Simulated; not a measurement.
Molecule: 3-fluorocyclobutan-1-one, C₄H₅FO, charge 0, multiplicity 1. SMILES: O=C1CC(F)C1
Geometry from a B3LYP-D3(BJ)/def2-TZVP optimisation:
```xyz
11

O      1.4156     1.8265     0.0167
C      0.6833     0.8831     0.0023
C      0.8879    -0.6179    -0.2294
C     -0.6449    -0.7395    -0.3775
F     -1.2229    -1.6932     0.4459
C     -0.8365     0.7155     0.1046
H      1.2403    -1.1215     0.6738
H      1.5163    -0.9040    -1.0716
H     -0.9887    -0.9296    -1.3933
H     -1.4467     1.3872    -0.4977
H     -1.1774     0.7480     1.1421
```
Charge 0, spin multiplicity 1.

Property: atomisation energy (electronic, to ground-state atoms), in kJ/mol. Cores are frozen in the correlated levels unless marked. Open shells are spin-unrestricted. Spin-orbit coupling is left out. No relativistic terms. The coupled-cluster limit lacks core correlation, which all-electron functionals hold. Basis-set limits of correlation are two-point, X^-3; Hartree-Fock from the larger set. [CCSD(T)-MP2]/basis is that difference in the basis named.

```json
[
 {"level": "HF/6-31G", "program": "unnamed code", "atomisation energy (kJ/mol)": "3077.5"},
 {"level": "HF/aug-cc-pVDZ", "program": "unnamed code", "atomisation energy (kJ/mol)": "3331.5"}
]
```

Q: Predict the RI-MP2/CBS(cc-pVTZ,cc-pVQZ)+[CCSD(T)-MP2]/cc-pVTZ result.

A: 4729.3 kJ/mol
